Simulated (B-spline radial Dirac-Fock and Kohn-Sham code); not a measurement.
Model: independent-particle rates on relativistic LDA orbitals of the hole state (multipoles up to L = 3, Coulomb Auger matrix elements, transition energies from Dirac-Fock). Program: a B-spline atomic structure program. Free neutral atoms.

**Question.** Order these holes by fluorescence yield, smallest first.
A. Cl L2 (2p1/2)
B. Pb M4 (3d3/2)
C. Yb L3 (2p3/2)
D. Cf L3 (2p3/2)
E. K K (1s)

**Answer.** A (0.000151), B (0.0305), E (0.140), C (0.221), D (0.494).

Values without a named source are computed, but for edge energies of neutral atoms, which are taken from tables.
